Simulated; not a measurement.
Ionisation ladder of bismuth, from Bi XXXVI to Bi XLIV. Each ion is in the ground configuration listed by NIST, and IE = E(next ion) - E(this ion). Method: scalar-relativistic Kohn-Sham, r2SCAN, spin-polarised, spherical densities, finite nucleus; open shells are filled with parallel spins first (spin-orbit coupling, left out, can overturn this in heavy ions); meta-GGA in the generalised Kohn-Sham scheme; Fermi nuclear charge, rms radius 5.5211 fm; computed with a radial shooting solver on a logarithmic mesh with Libxc functionals.

species     configuration  E (hartree)  IE, Delta-SCF (eV)  -e(HOMO) (eV)     HOMO  <r> HOMO (bohr)  IE, NIST (eV)    kind  error (eV)
Bi XXXVI    [Kr] 4d10 4f2  -20857.7678              1411.8         1381.5    4f up            0.357           1440  theory       -28.2
Bi XXXVII   [Kr] 4d10 4f1  -20805.8857              1473.6         1443.0    4f up            0.353           1500  theory       -26.4
Bi XXXVIII      [Kr] 4d10  -20751.7306              1799.6         1771.5       4d            0.373           1784  theory       +15.6
Bi XXXIX         [Kr] 4d9  -20685.5980              1858.4         1830.1  4d down            0.370           1840  theory       +18.4
Bi XL            [Kr] 4d8  -20617.3037              1917.5         1889.1  4d down            0.368           1902  theory       +15.5
Bi XLI           [Kr] 4d7  -20546.8381              1976.8         1948.3  4d down            0.365           1967  theory        +9.8
Bi XLII          [Kr] 4d6  -20474.1936              2036.2         2007.7  4d down            0.363           2029  theory        +7.2
Bi XLIII         [Kr] 4d5  -20399.3641              2118.1         2088.5    4d up            0.360           2090  theory       +28.1
Bi XLIV          [Kr] 4d4  -20321.5267              2180.0         2150.3    4d up            0.358           2190  theory       -10.0

Reference values: NIST Atomic Spectra Database (exp. = measured, semi-emp. = semi-empirical, theory = theoretical value adopted there). The ionisation energy per charge of the ion left behind rises most, in proportion, at Bi XXXVIII ([Kr] 4d10), from 39.828 to 47.357 eV. Open shells are spherical and high-spin; term and fine-structure splittings are not resolved. Spin-orbit splitting is averaged out at the scalar-relativistic level.

Run times: 10 timed runs behind this took 0.12 to 2.9 s of wall time each (median 0.14 s), on one thread (processor not recorded).
